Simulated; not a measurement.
The nobelium ion No62+, configuration [Kr] 4d4. All-electron calculation, scalar-relativistic Kohn-Sham, r2SCAN, spin-polarised, spherical densities, finite nucleus; open shells are filled with parallel spins first (spin-orbit coupling, left out, can overturn this in heavy ions); meta-GGA in the generalised Kohn-Sham scheme; Fermi nuclear charge, rms radius 5.9 fm (estimated from 0.836 A^(1/3) + 0.57 fm). Program: a radial shooting solver on a logarithmic mesh with Libxc functionals.

Unscreened Slater integrals over Kohn-Sham orbitals (cm^-1). They are taken over the spin-up orbitals.

integral,value
"F0(4d,4d)",739740
"F2(4d,4d)",375220
"F4(4d,4d)",256190
"F0(4d,4p)",736150
"F2(4d,4p)",374490
"G1(4d,4p)",463510
"G3(4d,4p)",297960
"F0(4d,4s)",758790
"G2(4d,4s)",376530
"F0(4d,3d)",942730
"F2(4d,3d)",288840
"F4(4d,3d)",147080
"G0(4d,3d)",90495
"G2(4d,3d)",117760
"G4(4d,3d)",93501
"F0(4p,4p)",735130
"F2(4p,4p)",380040
"F0(4p,4s)",756880
"G1(4p,4s)",500300
"F0(4p,3d)",928310
"F2(4p,3d)",273770
"G1(4p,3d)",88082
"G3(4p,3d)",89964
"F0(4s,4s)",782060
"F0(4s,3d)",971750
"G2(4s,3d)",99058
"F0(3d,3d)",1664800
"F2(3d,3d)",853930
"F4(3d,3d)",550820

Derived for the open shells (J is the average intra-shell exchange parameter used in DFT+U). 4d: Racah B = F2/49 - 5 F4/441 = 4753 cm^-1, C = 35 F4/441 = 20330 cm^-1, C/B = 4.28, F4/F2 = 0.683, J = (F2 + F4)/14 = 45100 cm^-1.

The run behind this needed 0.17 s of wall time on one thread (processor not recorded).
